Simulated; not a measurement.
Reactions of CH5PS, SMILES `CSP`.

Computed with an electronic-structure code on PBE0-D4/def2-TZVP structures; ΔE is electronic, products minus reactants. CBS: MP2 limit from def2 TZ/QZ plus the TZ coupled-cluster correction, frozen cores. This one scheme is used for every species. DFT in def2-TZVPP. For Ge outer-core shells are correlated without core-valence functions, which leaves a few kJ/mol of doubt a bond. Scalar relativity is left out up to krypton. One conformer a species, not always the lowest.

| reaction | PBE-D4 (eV) | ωB97X-V (eV) |
| --- | --- | --- |
| `CSP` + `CNC` → `CN(C)P` + CH₃SH | 0.34 | 0.23 |
| `CSP` + `N=CF` → `F/C=N/P` + CH₃SH | 0.45 | 0.36 |
| `CSP` + `OC1(F)C=C1` → `COC1(F)C=C1` + `PS` | 0.39 | 0.32 |
| `CSP` + `PBS` → `PBSP` + CH₃SH | 0.08 | 0.08 |
| `CSP` + `N[CH2][GeH3]` → `CN[CH2][GeH3]` + `PS` | 0.19 | 0.15 |

(1) Give the CCSD(T)/CBS values in the same order. (Estimate.)

Largest T1 diagnostic: 0.016, for `PBSP`.

Results:

(1) Computed: 0.26, 0.40, 0.37, 0.07, 0.18 eV.

Wall-clock times of runs on species here: PBE0-D4/def2-TZVP vibrational analysis (11 runs), 7.5 s to 3.3 min each. They ran on 2 to 4 threads of various Arm Neoverse and Intel Xeon processors (where recorded). Some shared hosts; development build.
